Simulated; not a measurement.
# Molecular dynamics of H₃NOSiZn

Input:

```yaml
crystal:
  periodic: [false, false, false]
  atoms:
    - { symbol: "N", position_ang: [-0.22425, 1.001667, -0.352694] }
    - { symbol: Si, position_ang: [0.938121, -0.434281, -0.535374] }
    - { symbol: O, position_ang: [0.233419, -1.768877, -0.096949] }
    - { symbol: Zn, position_ang: [-0.756222, -2.686813, 1.482542] }
    - { symbol: H, position_ang: [-1.181132, 1.016623, 0.021935] }
    - { symbol: H, position_ang: [-0.025242, 1.842932, -0.897583] }
    - { symbol: H, position_ang: [1.076306, 0.96075, 0.332423] }
basis:
  gaussian: { orbitals: def2-SVP }
hamiltonian:
  xc: pbe0
  dispersion: d4
md:
  timestep: 0.5
  n_steps: 200
  ensemble: nve
  temperature: 300.0
  initial_velocities: maxwell_boltzmann
  seed: 10652
```

Launched with:

```bash
$ dft run input.yaml --threads 2 --pin off --max-ram 3072MiB --backend cpu --events-out ev --progress --plain --runs-dir out
```

It starts at the highest image of a converged band. Of that band: The profile has 2 maxima (images 2, 5) with wells between them (image 3): this band takes more than one step, which may be the mechanism or a detour left from its start path. Neighbouring images differ by up to 2.6 eV, so the band resolves the path poorly. A vibrational analysis at the climbing image gives one clearly imaginary mode, 1543i cm⁻¹: a first-order saddle point.

Output, in part (step lines, the closing report, with atoms numbered from 0):

```
md step     0: t =     0.00 fs  T =   300.0 K  F+E_penalty+E_count = -59855.10920055 eV  E_kin = 0.193890 eV  conserved = -59854.91531056 eV  (33 SCF iters)
md step     1: t =     0.50 fs  T =   295.1 K  F+E_penalty+E_count = -59855.10594205 eV  E_kin = 0.190696 eV  conserved = -59854.91524633 eV  (40 SCF iters)
md step     2: t =     1.00 fs  T =   281.8 K  F+E_penalty+E_count = -59855.09721227 eV  E_kin = 0.182137 eV  conserved = -59854.91507498 eV  (39 SCF iters)
md step     3: t =     1.50 fs  T =   264.3 K  F+E_penalty+E_count = -59855.08571237 eV  E_kin = 0.170846 eV  conserved = -59854.91486636 eV  (33 SCF iters)
md step     4: t =     2.00 fs  T =   247.7 K  F+E_penalty+E_count = -59855.07475076 eV  E_kin = 0.160061 eV  conserved = -59854.91468957 eV  (31 SCF iters)
md step     5: t =     2.50 fs  T =   236.0 K  F+E_penalty+E_count = -59855.06714626 eV  E_kin = 0.152552 eV  conserved = -59854.91459396 eV  (31 SCF iters)
md step     6: t =     3.00 fs  T =   231.8 K  F+E_penalty+E_count = -59855.06442932 eV  E_kin = 0.149828 eV  conserved = -59854.91460164 eV  (31 SCF iters)
md step     7: t =     3.50 fs  T =   234.8 K  F+E_penalty+E_count = -59855.06648360 eV  E_kin = 0.151779 eV  conserved = -59854.91470477 eV  (31 SCF iters)
[... lines left out ...]
Total energy: -59856.77434943 eV, -2199.6958849626 hartree
Atom 0 at    -0.175643     1.182033    -0.464470 Å, force     2.967227    -2.315431    -2.092857 eV/Å
Atom 1 at     0.938857    -0.309875    -0.659218 Å, force    -3.912090     4.178189     0.827152 eV/Å
Atom 2 at     0.513966    -1.473176     0.237031 Å, force     0.881245    -1.382047     0.352581 eV/Å
Atom 3 at    -0.845080    -2.842200     1.517808 Å, force     0.034961     0.081698    -0.091467 eV/Å
Atom 4 at    -0.920947     1.465170     0.146259 Å, force    -0.263281    -0.372233     0.393755 eV/Å
Atom 5 at    -0.249210     1.579388    -1.409518 Å, force    -0.130748     0.403790     0.646268 eV/Å
Atom 6 at     1.654712     0.188355    -1.864477 Å, force     0.422686    -0.593966    -0.035432 eV/Å
Dipole moment:     0.337922     0.825828    -0.726641 e Å
```

The steps, from the saved trajectory:

| time (fs) | T (K) | potential energy less start (eV) | conserved less start (meV/atom) |
| --- | --- | --- | --- |
| 0.0 | 300 | 0.000 | 0.00 |
| 3.0 | 232 | 0.045 | 0.10 |
| 6.0 | 256 | 0.029 | 0.06 |
| 9.0 | 450 | -0.096 | 0.10 |
| 12.0 | 1065 | -0.493 | 0.17 |
| 15.0 | 2223 | -1.244 | -0.09 |
| 18.0 | 3069 | -1.791 | -0.21 |
| 21.0 | 3069 | -1.790 | -0.07 |
| 24.0 | 2828 | -1.634 | -0.09 |
| 27.0 | 2680 | -1.538 | 0.01 |
| 30.0 | 2692 | -1.548 | -0.21 |
| 33.0 | 2195 | -1.224 | 0.14 |
| 36.0 | 2101 | -1.165 | -0.17 |
| 39.0 | 1606 | -0.844 | 0.02 |
| 42.0 | 1356 | -0.682 | 0.02 |
| 45.0 | 1522 | -0.790 | 0.02 |
| 48.0 | 1546 | -0.808 | -0.38 |
| 51.0 | 966 | -0.428 | 0.37 |
| 54.0 | 1761 | -0.947 | -0.33 |
| 57.0 | 1508 | -0.781 | 0.00 |
| 60.0 | 1491 | -0.769 | 0.14 |
| 63.0 | 2316 | -1.303 | -0.01 |
| 66.0 | 3026 | -1.767 | -0.70 |
| 69.0 | 2032 | -1.116 | 0.41 |
| 72.0 | 2234 | -1.252 | -0.33 |
| 75.0 | 1697 | -0.903 | 0.00 |
| 78.0 | 1596 | -0.837 | 0.15 |
| 81.0 | 2441 | -1.385 | -0.24 |
| 84.0 | 2735 | -1.574 | 0.01 |
| 87.0 | 2892 | -1.677 | -0.28 |
| 90.0 | 2417 | -1.369 | -0.10 |
| 93.0 | 1734 | -0.926 | 0.12 |
| 96.0 | 1760 | -0.943 | 0.14 |
| 99.0 | 2631 | -1.508 | -0.22 |

The run went to its last step. The conserved energy stayed within 0.7 meV per atom of its start (net change -0.32 meV per atom), so the integration is sound. The system heated up, since it started high on the potential surface and ran downhill. A run of 0.1 ps of so small a system gives no equilibrium averages. The orbitals stay closed-shell, which can raise the energy where a bond breaks towards radicals; this wasn't checked here.

The step under study would form N1–H7 and break Si2–H7. These pairs go: N1–H7 1.47 → 2.51 Å, Si2–H7 1.65 → 1.49 Å. In the last frame they stand as before the step (other bonds may differ from the relaxed reactants and products). These pairs come and go: their bonding changes 10 times, last at 96 of 100 fs, so the outcome isn't settled. It ends as one piece, H3NOSiZn. Pairs count as bonded within 1.25 times the sum of covalent radii (0.12 Å more for H–H).

Last frame:

```xyz
7
Properties=species:S:1:pos:R:3
N -0.176 1.182 -0.465
Si 0.939 -0.310 -0.659
O 0.514 -1.473 0.237
Zn -0.845 -2.842 1.518
H -0.921 1.465 0.146
H -0.249 1.579 -1.409
H 1.655 0.188 -1.865
```

Run time: 7.4 min on 2 threads of Arm Neoverse V2 (shared host), peak memory 0.19 GiB.
